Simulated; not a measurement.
Charge is removed step by step from the 7s down level of Mc, starting from [Rn] 5f14 6d10 7s(up 1, down 1) 7p3. Method: non-relativistic Kohn-Sham, BLYP, spin-polarised, spherical densities, point nucleus; open shells are filled with parallel spins first (spin-orbit coupling, left out, can overturn this in heavy ions); relativity is left out, which matters for an element this heavy; computed with a radial shooting solver on a logarithmic mesh with Libxc functionals.

removed (e) = 0: E - E(0) (eV) 0.000; eigenvalue (eV) -9.258; E minus straight line (eV) 0.000
removed (e) = 0.125: E - E(0) (eV) 1.208; eigenvalue (eV) -10.067; E minus straight line (eV) -0.369
removed (e) = 0.25: E - E(0) (eV) 2.517; eigenvalue (eV) -10.893; E minus straight line (eV) -0.636
removed (e) = 0.375: E - E(0) (eV) 3.931; eigenvalue (eV) -11.732; E minus straight line (eV) -0.799
removed (e) = 0.5: E - E(0) (eV) 5.451; eigenvalue (eV) -12.585; E minus straight line (eV) -0.856
removed (e) = 0.625: E - E(0) (eV) 7.078; eigenvalue (eV) -13.450; E minus straight line (eV) -0.806
removed (e) = 0.75: E - E(0) (eV) 8.814; eigenvalue (eV) -14.324; E minus straight line (eV) -0.647
removed (e) = 0.875: E - E(0) (eV) 10.659; eigenvalue (eV) -15.204; E minus straight line (eV) -0.378
removed (e) = 1: E - E(0) (eV) 12.615; eigenvalue (eV) -16.076; E minus straight line (eV) 0.000

Removing the whole electron costs 12.615 eV by Delta-SCF, against 9.258 eV from minus the eigenvalue at the starting occupation. Slater's transition state (half an electron removed) gives 12.585 eV. Integrating minus the eigenvalue over the occupation (Janak's theorem) gives 12.615 eV. The mean slope of the eigenvalue, de/dn, is 6.82 eV per electron.

Timing: 9 timed runs behind this took 0.22 to 0.24 s of wall time each (median 0.22 s), on one thread (processor not recorded).
